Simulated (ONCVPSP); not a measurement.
Cutoff test, Cs (Z = 55), ONCV

| Quantity | Value |
| --- | --- |
| Element | Cs |
| Generator | ONCVPSP 4.0.1 |
| Type | optimised norm-conserving Vanderbilt (ONCV) |
| Functional | PBE |
| Relativity | scalar-relativistic |
| Frozen core | [Kr] 4d10 |
| Valence charge | 9 |
| Reference configuration | 5s2 5p6 6s1 |
| Partial waves | 5s+6s: rc 3.10 bohr, ncon 3, nbas 7, qcut 3.4 1/bohr, 2 projectors; 5p: rc 1.90 bohr, ncon 4, nbas 7, qcut 5.2 1/bohr, 2 projectors, debl 3.6 Ha; d scattering state at 0.12 Ha: rc 3.40 bohr, ncon 4, nbas 9, qcut 1.7 1/bohr, 1 projector |
| Local potential | polynomial inside 1.85 bohr (lpopt 4, dvloc0 4 Ha) |
| Core correction | none |

In the d channel the program set the typed energies aside and used 0.050 Ha.

Task: For each optimised wave give the share of its norm inside rc, the residual kinetic energy above qcut (Ha) and the cutoffs (Ha) for errors of 10, 1, 0.1 and 0.01 mHa per electron.

Result:

```csv
wave,norm inside rc,residual KE,10 mHa,1 mHa,0.1 mHa,0.01 mHa
5s,0.975,3.4e-06,1.5,2.3,3.6,5.3
6s,0.069,7.3e-06,1.1,1.8,4.0,5.7
5p,0.444,1.5e-04,7.7,11.1,14.8,35.6
p projector 2,0.113,8.9e-04,10.8,13.6,25.0,48.7
d projector 1,0.643,7.5e-02,3.0,21.9,26.7,34.2
```

The occupied waves need 11 Ha and 15 Ha for 1 and 0.1 mHa.

Run time: the ONCVPSP run behind this took 2.9 s (wall time) on one thread (processor not recorded).
